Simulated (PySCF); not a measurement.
**Radial density of Ac(2+) (actinium, charge +2)**

UHF, [Rn] 7s1, 2S determinant. Calculation: PySCF 2.14, in cc-pVDZ-X2C; scalar relativity by spin-free X2C-1e.

```json
{"r (bohr)": "0.0183", "4πr²ρ (e/bohr)": "111.2", "4πr²(ρα − ρβ)": "-0.0010"}
{"r (bohr)": "0.0308", "4πr²ρ (e/bohr)": "148.7", "4πr²(ρα − ρβ)": "0.0026"}
{"r (bohr)": "0.0518", "4πr²ρ (e/bohr)": "166.3", "4πr²(ρα − ρβ)": "0.0023"}
{"r (bohr)": "0.0872", "4πr²ρ (e/bohr)": "138.9", "4πr²(ρα − ρβ)": "0.0029"}
{"r (bohr)": "0.147", "4πr²ρ (e/bohr)": "152.2", "4πr²(ρα − ρβ)": "0.0024"}
{"r (bohr)": "0.247", "4πr²ρ (e/bohr)": "102.9", "4πr²(ρα − ρβ)": "0.0139"}
{"r (bohr)": "0.415", "4πr²ρ (e/bohr)": "82.75", "4πr²(ρα − ρβ)": "0.0045"}
{"r (bohr)": "0.698", "4πr²ρ (e/bohr)": "34.97", "4πr²(ρα − ρβ)": "0.0059"}
{"r (bohr)": "1.17", "4πr²ρ (e/bohr)": "14.07", "4πr²(ρα − ρβ)": "0.0807"}
{"r (bohr)": "1.97", "4πr²ρ (e/bohr)": "5.480", "4πr²(ρα − ρβ)": "-0.0136"}
{"r (bohr)": "3.32", "4πr²ρ (e/bohr)": "0.8068", "4πr²(ρα − ρβ)": "0.3612"}
{"r (bohr)": "5.59", "4πr²ρ (e/bohr)": "0.1159", "4πr²(ρα − ρβ)": "0.1145"}
{"r (bohr)": "9.39", "4πr²ρ (e/bohr)": "0.0001333", "4πr²(ρα − ρβ)": "0.0001"}
```

Densities and radii are taken from the X2C orbitals without a picture-change correction, which distorts them close to the nucleus.

Spin-orbit coupling, which splits the p, d and f shells strongly at this Z, is absent.

(1) Where is the radial spin density 4πr²(ρα − ρβ) most negative, and why is it negative at all?

Answers

(1) Around r = 1.97 bohr, down to -0.0136 e/bohr: exchange with the open shell polarises the paired shells in an unrestricted calculation.
